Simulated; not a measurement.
Reactions of CH₇GeNO, SMILES `N[CH2][GeH2][OH]`.

Gas-phase electronic energies from the program, PBE0-D4/def2-TZVP geometries. CCSD(T)/CBS is the MP2 limit (def2-TZVPP, def2-QZVPP) plus CCSD(T) − MP2 in def2-TZVPP, frozen cores. This one scheme is used for every species. DFT in def2-TZVPP. B3LYP here is the variant with VWN-RPA as its local correlation; programs differ in this. For Ge outer-core shells are correlated without core-valence functions, which leaves a few kJ/mol of doubt a bond. Scalar relativity is left out up to krypton. Each species was taken in one conformer, which may not be the lowest.

```csv
reaction,CCSD(T)/CBS(def2) (kJ/mol)
`N[CH2][GeH2][OH]` + `O[SiH3]` → `O[SiH2][GeH2][OH]` + CH₃NH₂,?
`N[CH2][GeH2][OH]` + `O[SiH2]F` → `[OH][GeH2][CH2][SiH](O)F` + NH₃,-134
`N[CH2][GeH2][OH]` + `C1=CN1` → `[OH][GeH2][C]1=CN1` + CH₃NH₂,-34
`N[CH2][GeH2][OH]` + `O[SiH](O)O` → `[OH][GeH2][O][SiH](O)O` + CH₃NH₂,?
`N[CH2][GeH2][OH]` + H₂S → `[OH][GeH2][SH]` + CH₃NH₂,?
`N[CH2][GeH2][OH]` + NH₃ → `[NH2][GeH2][OH]` + CH₃NH₂,-24
`N[CH2][GeH2][OH]` + HCl → `[OH][GeH2][CH2]Cl` + NH₃,-22
`N[CH2][GeH2][OH]` + `[SH][GeH3]` → `NC[S][GeH3]` + `[OH][GeH3]`,24
`N[CH2][GeH2][OH]` + CH₃OH → `C[O][GeH2][OH]` + CH₃NH₂,-53
```

(1) Fill in the missing values. (Best estimate.)

Largest T1 diagnostic: 0.012, for `[OH][GeH2][C]1=CN1`.

## Answers

(1) The program gave: `N[CH2][GeH2][OH]` + `O[SiH3]` → `O[SiH2][GeH2][OH]` + CH₃NH₂: -17.8 kJ/mol; `N[CH2][GeH2][OH]` + `O[SiH](O)O` → `[OH][GeH2][O][SiH](O)O` + CH₃NH₂: -80.9 kJ/mol; `N[CH2][GeH2][OH]` + H₂S → `[OH][GeH2][SH]` + CH₃NH₂: -70.5 kJ/mol.

Wall-clock times of runs on species here (2 to 13 atoms): PBE0-D4/def2-TZVPP single point (21 runs), 0.2 to 4 s each on 2 to 4 threads, plus one NVIDIA H100 GPU for 2 of the runs; PBE0-D4/def2-TZVP vibrational analysis (18 runs), 1.5 s to 2.6 min each on 2 to 4 threads. They ran on various AMD EPYC, Arm Neoverse and Intel Xeon processors (where recorded). Some hosts and some GPUs were shared, and the program was a development build.
